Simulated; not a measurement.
A geometry optimisation was started from the structure below. [Al(Me)(OiPr)]+ (intended: SMILES [CH3][Al+][O]C(C)C), all coordinates scaled by 1.25.

```xyz
16

Al    -0.2417     0.9391     1.9903
C     -0.0766     1.7022     4.3188
H     -0.4549     0.6791     5.1490
H     -0.9022     2.7799     4.5098
H      1.2194     2.0602     4.5861
O     -0.4241     0.3415     0.0841
C     -0.4846    -0.3045    -1.6125
C     -0.5579    -2.1953    -1.5145
C      1.0403     0.3306    -2.5402
H     -1.6299     0.1959    -2.1656
H      0.5904    -2.6834    -0.9705
H     -0.7077    -2.7153    -2.7610
H     -1.6137    -2.5896    -0.7520
H      1.1051     1.6881    -2.4737
H      2.1739    -0.1944    -2.0015
H      0.9644    -0.0341    -3.8465
```
Charge +1, spin multiplicity 1.

Calculation: PBE0/def2-TZVP, restricted as run.

After 17 energy evaluations the energy has fallen by 342.4 kcal/mol and the intended bonds are there. Against the start: Newly counted as bonds: Al1–C2 (2.46 → 1.91 Å), C2–H3 (1.37 → 1.09 Å), C2–H4 (1.37 → 1.09 Å), C2–H5 (1.37 → 1.09 Å), O6–C7 (1.82 → 1.44 Å), C7–C8 (1.89 → 1.51 Å), C7–C9 (1.89 → 1.51 Å), C7–H10 (1.37 → 1.09 Å), and likewise the six C–H bonds on C8 and C9. The end point (C1): very flat minimum (lowest mode 2 cm⁻¹; its symmetry is not resolved).

Final geometry:
```xyz
16

Al    -0.1908     0.7457     1.6152
C     -0.0533     1.3549     3.4160
H     -0.3531     0.5537     4.0955
H     -0.7080     2.2177     3.5590
H      0.9795     1.6428     3.6258
O     -0.3264     0.2469     0.1041
C     -0.3730    -0.2491    -1.2514
C     -0.4555    -1.7550    -1.2150
C      0.8244     0.2779    -2.0027
H     -1.2925     0.1666    -1.6727
H      0.4501    -2.1855    -0.7804
H     -0.5544    -2.1384    -2.2322
H     -1.3233    -2.0925    -0.6459
H      0.8557     1.3686    -1.9871
H      1.7533    -0.1153    -1.5824
H      0.7676    -0.0390    -3.0457
```

Bonds are judged by distance (1.2 times the sum of covalent radii, 1.32 for bridging hydrogen, 1.5 where pieces are held stiffly; atoms across a flat four-ring of two O, N, S or halogen bridges, and doubly bridged s-block atoms, are not joined).
